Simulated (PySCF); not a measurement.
# What settings do to a single point of [Er(H2O)2]3+

The sound run of [Er(H2O)2]3+ (singlet in the valence; each metal's 4f electrons, 11 of them, lie in its core potential, out of spins and levels) uses PySCF 2.14.0, RKS TPSS, Er lcecp-1-SVP with ECP57, O def2-SVP, H def2-SVP; non-relativistic Hamiltonian with scalar-relativistic core potentials where named; density fitting; no spin-orbit coupling, grid (50, 194), threshold 1e-8 Eh and 55 cycles, at the relaxed geometry:

```xyz
7

Er    1.0279   -0.1329    0.0053
O    -0.1675    0.0767    1.8298
H     0.1304    0.4289    2.7237
H    -1.1259   -0.1727    1.9994
O    -0.1636   -0.0421   -1.8314
H     0.1319   -0.2579   -2.7689
H    -1.1217    0.2320   -1.9579
```

There Er1 has a Mulliken charge of 2.15 e and the dipole about the centre of mass is 3.39 D. Each run below changes one thing and starts from free metal ions and neutral atoms unless it says otherwise; with 55 cycles, smearing, a level shift and second-order steps follow where DIIS fails, and their cycles count. Energy shifts count from the sound run. On f atoms grids over 110 angular points are at least (60, 302).

```tsv
change	outcome	cycles	energy shift (eV)	largest force component (eV/Å)	charge on Er1 (e)	dipole about the centre of mass (D)
all coordinates × 0.94	converged	10	0.63	3.02	2.07	3.37
```

(1) One further run converged with energy shift (eV) 0.0094, largest force component (eV/Å) 0.17, charge on Er1 (e) 2.14, dipole about the centre of mass (D) 3.38. Which change was it?
A. threshold 0.001
B. cycle limit 5
C. start from the bare core Hamiltonian, limit 76 cycles

(2) And the other changes listed?

Forces carry noise of the integration grid, about 0.01 to 0.03 eV/Å.

No frequency check is given that shows the relaxed geometry to be a minimum. An lcecp potential fixes the number of 4f electrons, so in runs with it no electron can move into or out of that shell.

## Answers

(1) A.

(2) 
| change | outcome | cycles | energy shift (eV) | largest force component (eV/Å) | charge on Er1 (e) | dipole about the centre of mass (D) |
| --- | --- | --- | --- | --- | --- | --- |
| start from the bare core Hamiltonian, limit 76 cycles | converged | 12 | 0.0000 | 0.02 | 2.15 | 3.39 |
| cycle limit 5 | not converged | 5 | – | – | – | – |

Timing: 6 timed runs behind this (inputs of 7 atoms; 1 unconverged or failed) lasted 2.1 s to 5.1 min of wall time each (median 5.8 s), on 2 threads of Arm Neoverse V1. The hosts were shared, so the times are rough.
